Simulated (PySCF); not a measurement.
**Bond length, frequency and bond energy of AtF by level of theory**

State: ¹Σ⁺ (singlet), closed shell. Set-up: At def2-TZVPP with ECP60, F def2-TZVPP; scalar-relativistic core potentials (PySCF 2.14). De refers to At + F in their high-spin ground configurations, without counterpoise correction. A positive dipole means At(−)F(+).

| Level | Re (Å) | ωe (cm⁻¹) | De (eV) | μ (D) | CPU s a point (SCF and correlation, without the integrals) |
| --- | --- | --- | --- | --- | --- |
| RHF | 1.967 | 642 | 0.71 | -2.94 | 0.36 |
| RHF-MP2 | 2.003 | 593 | 2.95 | n/a | 0.56 |
| RHF-SCS-MP2 | 2.008 | 584 | 2.80 | n/a | n/a |
| RHF-CCSD | 1.997 | 596 | 2.49 | n/a | n/a |
| RHF-CCSD(T) | 2.008 | 577 | 2.68 | n/a | 12 |
| PBE | 2.031 | 553 | 3.30 | -2.46 | 1.1 |
| revPBE | 2.040 | 543 | 3.04 | -2.47 | 0.76 |
| r²SCAN | 2.010 | 577 | 2.90 | -2.46 | 1.2 |
| PBE0 | 1.999 | 592 | 2.80 | -2.56 | 2.8 |
| M06 | 2.008 | 576 | 3.16 | -2.79 | 1.5 |
| BHandHLYP | 1.988 | 611 | 2.31 | -2.77 | 0.96 |
| CAM-B3LYP | 2.003 | 594 | 2.87 | -2.72 | 2.3 |
| B2PLYP | 2.014 | 574 | 2.84 | -2.89 | 1.4 |

Question: Which functional lies closest to RHF-CCSD(T) in De, which farthest, and by how much do they differ from it?

Answer: Closest is PBE0 (-0.9 pm in Re, +2.6 % in ωe, +0.12 eV in De against RHF-CCSD(T) in the same basis), farthest PBE (+2.3 pm in Re, -4.2 % in ωe, +0.62 eV in De). CCSD(T) converges more slowly with the basis than the functionals do and binds too weakly in this one, so the order can change at the basis-set limit.

Question: What does a quarter of exact exchange do here, going from PBE to PBE0?

Answer: PBE0 less PBE: -3.2 pm in Re, +7.1 % in ωe, -0.50 eV in De. Exact exchange removes part of the self-interaction that spreads semilocal densities, and in most molecules shortens and stiffens the bond and lowers De.

Question: What does the step from GGA to meta-GGA do here, going from PBE to r²SCAN?

Answer: r²SCAN less PBE: -2.1 pm in Re, +4.3 % in ωe, -0.40 eV in De. 

Correlated steps freeze 5 core orbitals. Spin–orbit coupling is left out, which matters for elements this heavy, above all for dissociation energies. Where the molecule has an RHF reference, its open-shell atoms are computed with UHF. B2PLYP dipoles, levels and charges come from its SCF part alone.

The whole job (state search and all levels along the bond) took about 5 min on 1 thread of Intel Xeon Platinum 8488C (shared host), peak memory 1.4 GiB.
